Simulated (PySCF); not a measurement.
Species: C3H5ClF2Si.
Cartesian coordinates in Å at the GFN2-xTB level; atoms count from 1:
```xyz
12
C3H5ClF2Si angstrom
F      0.0580   -2.0919   -0.9749
C     -0.1047   -1.1903    0.0595
C     -1.0804   -0.0554   -0.2981
C     -0.2527    1.1563    0.1646
F     -0.2092    2.1620   -0.7822
Si     1.3430    0.0675    0.3773
Cl     2.6976    0.2200   -1.0653
H     -0.4359   -1.7866    0.9141
H     -1.2127   -0.0152   -1.3790
H     -2.0578   -0.1384    0.1722
H     -0.6525    1.6262    1.0670
H      1.9085    0.0452    1.7189
```

Computed at PBE0/pcSseg-1 (PySCF, non-relativistic), with Q(35Cl) = −0.0817 b: Cl7, 35Cl (I = 3/2): χzz = -41.17 MHz, η = 0.056.

Q: Where would the pure quadrupole (NQR) lines of 35Cl at Cl7 fall for the rigid, isolated species?

A: From ν = (|χ|/2)√(1 + η²/3): ν = 20.59 MHz (silicon-bound chlorine). For 37Cl the ratio of quadrupole moments, 0.7881, gives 16.23 MHz.

Q: Apply the simplest Townes–Dailey estimate (no s hybridisation, no π bonding), ionic character = 1 − χzz/χ0, where χ0 is the coupling for one missing p electron along the bond: −109.74 MHz for 35Cl.

A: Cl7 on Si6: 1 − (-41.17)/(-109.74) = 0.62. In this model a purely covalent bond gives χ0 and a free halide ion gives zero; s hybridisation or π bonding, where present, is counted here as ionic character.

In a crystal, neighbours and librations shift these lines. GFN2-xTB bond lengths can be off by several hundredths of an ångström, more for odd bonds, and the gradients follow them. With a basis this small, the couplings can be 20 % off.

One conformer stands for the species.

The PBE0/pcSseg-1 NMR shielding run behind this (12 atoms in its input) needed 24 s (wall time) on one thread of Arm Neoverse V2, with a peak memory of 0.73 GiB. The host was shared, so the time is rough.
